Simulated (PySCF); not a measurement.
Isomers of [C5H9F3N]+ (charge +1), one GFN2-xTB conformer each. Single-point energies are computed at PBE0/pcSseg-1 (PySCF, gas phase, no added dispersion term), electronic only.

```csv
SMILES,GFN2-xTB relative energy (kJ/mol)
FC(F)(F)[C@@H]1CCC[NH2+]1,0.0
FC(F)(F)C[NH+]1CCC1,53.8
```

Conformers: `[F:1][C:2]([F:3])([F:4])[C@@H:5]1[CH2:6][CH2:7][CH2:8][NH2+:9]1` (charge +1) with C2–C5–C6–C7 -107°, C5–C6–C7–C8 -33°, C6–C7–C8–N9 43°, C7–C8–N9–C5 -37°; `[F:1][C:2]([F:3])([F:4])[CH2:5][NH+:6]1[CH2:7][CH2:8][CH2:9]1` (charge +1) with C2–C5–N6–C7 73°, C5–N6–C7–C8 135°, N6–C7–C8–C9 -12°, C7–C8–C9–N6 12°, C5–N6–C9–C8 -135°.

What does PBE0/pcSseg-1 give for the same structures?

| SMILES | PBE0/pcSseg-1 E (Eh) | PBE0/pcSseg-1 (kJ/mol) | GFN2-xTB (kJ/mol) | point group |
| --- | --- | --- | --- | --- |
| FC(F)(F)[C@@H]1CCC[NH2+]1 | -549.36791 | 0.0 | 0.0 | C1 |
| FC(F)(F)C[NH+]1CCC1 | -549.33478 | 87.0 | 53.8 | C1 |

Both levels put the same isomer lowest. As drawn, the higher has a four-membered ring, which the lower lacks.

Which frontier levels and rotational constants go with these structures?

```
                   SMILES  HOMO (eV, PBE0/pcSseg-1)  LUMO (eV)       A, B, C (MHz)
FC(F)(F)[C@@H]1CCC[NH2+]1                    -14.59      -4.45    2953, 1231, 1092
      FC(F)(F)C[NH+]1CCC1                    -14.93      -4.27  3637, 943.3, 890.1
```

Of two timed runs behind this (PBE0/pcSseg-1 NMR shielding; inputs of 18 atoms), the shorter needed 40 s of wall time and the longer 54 s, on one thread of Arm Neoverse N1 or Intel Xeon Platinum 8488C. The hosts were shared with other jobs.
